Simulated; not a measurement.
The gradient vanishes at this geometry of [AlHF]+.

```xyz
3

Al     0.0000     0.0000     0.0180
H      0.0000     0.0000     1.5764
F      0.0000     0.0000    -1.5944
```
Charge +1, spin multiplicity 1.

Q: Minimum or saddle, according to PBE-D3(BJ)/def2-TZVP, restricted as run?

A: Minimum. Modes (cm⁻¹): 370, 370, 920, 2013. The finite-difference Hessian keeps the D3 coordination weights fixed.
